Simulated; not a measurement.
Species: Rf2+. Configuration: [Rn] 5f14 7s2 (the NIST ground configuration). Calculated with a radial shooting solver on a logarithmic mesh with Libxc functionals: scalar-relativistic Kohn-Sham, AM05, spin-polarised, spherical densities, finite nucleus; Fermi nuclear charge, rms radius 5.95 fm (estimated from 0.836 A^(1/3) + 0.57 fm).

Unscreened Slater integrals over Kohn-Sham orbitals (hartree). They are taken over the spin-up orbitals. Empty in this configuration: 6d.

\begin{tabular}{lr}
integral & value \\ \hline
F0(7s,7s) & 0.31924 \\
F0(7s,5f) & 0.40355 \\
G3(7s,5f) & 0.021218 \\
F0(7s,6p) & 0.38531 \\
G1(7s,6p) & 0.045644 \\
F0(7s,6d) & 0.35026 \\
G2(7s,6d) & 0.13711 \\
F0(5f,5f) & 0.97124 \\
F2(5f,5f) & 0.48425 \\
F4(5f,5f) & 0.31777 \\
F6(5f,5f) & 0.23404 \\
F0(5f,6p) & 0.72305 \\
F2(5f,6p) & 0.30324 \\
G2(5f,6p) & 0.17784 \\
G4(5f,6p) & 0.13426 \\
F0(5f,6d) & 0.51027 \\
F2(5f,6d) & 0.14916 \\
F4(5f,6d) & 0.074809 \\
G1(5f,6d) & 0.067667 \\
G3(5f,6d) & 0.053887 \\
G5(5f,6d) & 0.041478 \\
F0(6p,6p) & 0.62532 \\
F2(6p,6p) & 0.34226 \\
F0(6p,6d) & 0.47781 \\
F2(6p,6d) & 0.22380 \\
G1(6p,6d) & 0.24265 \\
G3(6p,6d) & 0.15173 \\
F0(6d,6d) & 0.40659 \\
F2(6d,6d) & 0.21513 \\
F4(6d,6d) & 0.14265 \\
\end{tabular}

The calculation behind this took 0.52 s (wall time) on one thread (processor not recorded).
